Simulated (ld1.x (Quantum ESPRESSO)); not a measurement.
## nobelium (No): variants of one PAW potential

Base potential:

nobelium (No), PAW, made with ld1.x (Quantum ESPRESSO) 7.5 (PBEsol, scalar-relativistic). Core [Xe] 4f14 5d10, reference 5f13.5 6s2 6p6 6d0.5 7s2 7p0. Waves: 6s (bound): rcut 1.60, rcutus 1.80 bohr; 7s (bound): rcut 1.60, rcutus 1.80 bohr; 6p (bound): rcut 2.60, rcutus 3.25 bohr; 7p (bound, empty): rcut 2.60, rcutus 3.25 bohr; 6d (bound): rcut 2.50, rcutus 3.25 bohr; 6d channel at 1 Ry: rcut 2.50, rcutus 3.25 bohr; 5f (bound): rcut 1.00, rcutus 1.40 bohr; 5f channel at 1.15 Ry: rcut 1.00, rcutus 1.40 bohr. Local part: all-electron potential smoothed inside 1.50 bohr (lloc = -1). Core correction: a·sin(br)/r model core inside 1.00 bohr. Augmentation charge: PSQ, radius 1.05 bohr.

Cutoffs, loose and tight: the cutoffs (Ry, on a coarse ladder) from which the occupation-weighted sum of valence levels, in a spherical-Bessel basis at the reference potential, stays within 10 and 1 mRy of its value at 400 Ry. They do not see the model core or the augmentation charge, which bear on the density cutoff. Test errors are all-electron minus pseudo excitation energies from the reference, over the configurations 5f14 6s2 6p6 6d0 7s2 7p0; 5f14 6s2 6p6 6d0 7s1 7p0; 5f14 6s2 6p6 6d0 7s0 7p0; 5f14 6s2 6p6 6d0 7s1 7p1; 5f14 6s2 6p6 6d1 7s1 7p0; 5f13 6s2 6p6 6d0 7s0 7p0; 5f14 6s2 6p6 6d0.5 7s1.5 7p0. A dash means not determined; rows that change the core or the reference have their own tests. The largest error is taken over the tests solved by every variant that gives reliable tests at all: 5f14 6s2 6p6 6d0 7s0 7p0; 5f14 6s2 6p6 6d0 7s1 7p0; 5f14 6s2 6p6 6d0 7s1 7p1; 5f14 6s2 6p6 6d0 7s2 7p0; 5f14 6s2 6p6 6d1 7s1 7p0.

Cutoffs are not given where the Bessel-basis levels miss the radial ones by over 6 mRy, ghosts where they miss by over 20 mRy; a channel whose overlap is not positive is not tested.

A file whose overlap is not positive is unfit for use, and its test errors describe a broken file.

| change | outcome | bound ghosts | largest test error (meV) |
| --- | --- | --- | --- |
| base | generated, overlap not positive | not determined (overlap not positive) | -195 |
| waves 6d (bound): rcut 1.92, rcutus 2.04 bohr; 6d channel at 1 Ry: rcut 1.92, rcutus 2.04 bohr | generated, overlap not positive | not determined (overlap not positive) | -202 |
| waves 6d (bound): rcut 2.48, rcutus 2.62 bohr; 6d channel at 1 Ry: rcut 2.48, rcutus 2.62 bohr | generated, overlap not positive | not determined (overlap not positive) | -202 |
| waves 6d (bound): rcut 2.50, rcutus 2.84 bohr; 6d channel at 1 Ry: rcut 2.50, rcutus 2.84 bohr | generated, overlap not positive | not determined (overlap not positive) | -201 |
| waves 6d (bound): rcut 2.50, rcutus 3.36 bohr; 6d channel at 1 Ry: rcut 2.50, rcutus 3.36 bohr | generated, overlap not positive | not determined (overlap not positive) | -4755 |
| waves 6d (bound): rcut 2.50, rcutus 4.12 bohr; 6d channel at 1 Ry: rcut 2.50, rcutus 4.12 bohr | generated, overlap not positive | not determined (overlap not positive) | -201 |
| waves 6d (bound): rcut 2.50, rcutus 4.40 bohr; 6d channel at 1 Ry: rcut 2.50, rcutus 4.40 bohr | generated, overlap not positive | not determined (overlap not positive) | -201 |
| waves 6d (bound): rcut 2.50, rcutus 4.84 bohr; 6d channel at 1 Ry: rcut 2.50, rcutus 4.84 bohr | generated, overlap not positive | not determined (overlap not positive) | -200 |

Q: What comes out with this change to the base: waves 6d (bound): rcut 2.50, rcutus 3.76 bohr; 6d channel at 1 Ry: rcut 2.50, rcutus 3.76 bohr?

A: outcome: generated, overlap not positive; bound ghosts: not determined (overlap not positive); largest test error (meV): -297. A file whose overlap is not positive is unfit for use, and its test errors describe a broken file.

Cost: 9 timed runs behind this took 4.7 to 10 s of wall time each (median 5.3 s), on one thread (processor not recorded).
